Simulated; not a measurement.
Reaction (ligand exchange at the Sn–O bond): `[F][Sn-]1[O]C=CC=[O+]1` + NH₃ → `[NH2][Sn][F]` + `O=C/C=C\O`

Computed with an electronic-structure code on PBE0-D4/def2-TZVP structures; ΔE is electronic, products minus reactants. CBS: MP2 limit from def2 TZ/QZ plus the TZ coupled-cluster correction, frozen cores. This one scheme is used for every species. Functionals use def2-TZVPP. Elements past krypton have def2 core potentials. For Sn outer-core shells are correlated without core-valence functions, which leaves a few kJ/mol of doubt a bond. One conformer a species, not always the lowest.

CCSD(T)/CBS gives +1.18 eV.

Problem. Another level gave +0.98 eV. Which?
A. SCS-MP2/def2-TZVPP
B. PBE0/def2-TZVPP
C. CAM-B3LYP-D4/def2-TZVPP
D. BLYP/def2-TZVPP

Solution. D. BLYP 0.98, SCS-MP2/def2-TZVPP 1.11, CAM-B3LYP-D4 1.15, PBE0 1.03 eV.

Largest T1 diagnostic among the species: 0.019.

From BLYP to BHLYP (50 % exact exchange), in def2-TZVPP and without D4, ΔE moves by +0.18 eV. In def2-TZVPP, CCSD(T) changes the Hartree–Fock value by −0.18 eV (the triples alone add −0.01 eV) and MP2 changes it by −0.18 eV.

CCSD(T)/CBS has its own doubt, a few kJ/mol and more with outer-core shells, so smaller differences from it don't rank the levels.

Wall times of runs on species here (4 to 10 atoms): PBE0-D4/def2-TZVPP single point (4 runs), 0.46 to 3.9 s each; PBE0-D4/def2-TZVP vibrational analysis (4 runs), 7.5 s to 3.6 min each. They ran on 2 to 4 threads of AMD EPYC 7R13 or Arm Neoverse V2 (where recorded). Some hosts were shared, so the times are rough. The program was a development build.
